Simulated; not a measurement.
The numbers below are computed, except where a source is named.
Np V, configuration [Rn] 5f3 (the NIST ground configuration). Level of theory: Dirac Kohn-Sham, PBE, spin-unpolarised, spherical densities, point nucleus; open shells are shared between the two j in proportion to 2j + 1; speed of light set to 1370.36 atomic units (10 times the physical value, a model run) (a radial shooting solver on a logarithmic mesh with Libxc functionals).

Normalised radial functions P(r) = r R(r) (large component), r in bohr:

r           5d3/2    5d5/2    6s1/2
0.002694   0.0002   0.0002   0.0715
0.004183   0.0008   0.0008   0.0951
0.006496   0.0027   0.0026   0.1141
0.01009    0.0089   0.0089   0.1118
0.01566    0.0280   0.0280   0.0625
0.02432    0.0805   0.0803  -0.0491
0.03776    0.1996   0.1993  -0.1711
0.05862    0.3903   0.3901  -0.1418
0.09102    0.4979   0.4979   0.1276
0.1413     0.1633   0.1638   0.2420
0.2195    -0.5552  -0.5547  -0.1984
0.3407    -0.5219  -0.5223  -0.2608
0.5291     0.6713   0.6704   0.4603
0.8215     1.2614   1.2613   0.1297
1.276      0.6305   0.6309  -0.8768
1.981      0.1077   0.1078  -0.7256
3.075      0.0046   0.0047  -0.1597
4.775      0.0000   0.0000  -0.0076

5d3/2: eigenvalue -149.84 eV, 2 radial nodes at r = 0.157, 0.423 bohr, <r> = 0.854 bohr, 90 % of the charge inside 1.24 bohr. 5d5/2: eigenvalue -149.75 eV, 2 radial nodes at r = 0.157, 0.423 bohr, <r> = 0.855 bohr, 90 % of the charge inside 1.24 bohr. 6s1/2: eigenvalue -72.553 eV, 5 radial nodes at r = 0.0206, 0.0760, 0.187, 0.403, 0.865 bohr, <r> = 1.60 bohr, 90 % of the charge inside 2.25 bohr.

The calculation behind this took 0.22 s of wall time on one thread (processor not recorded).
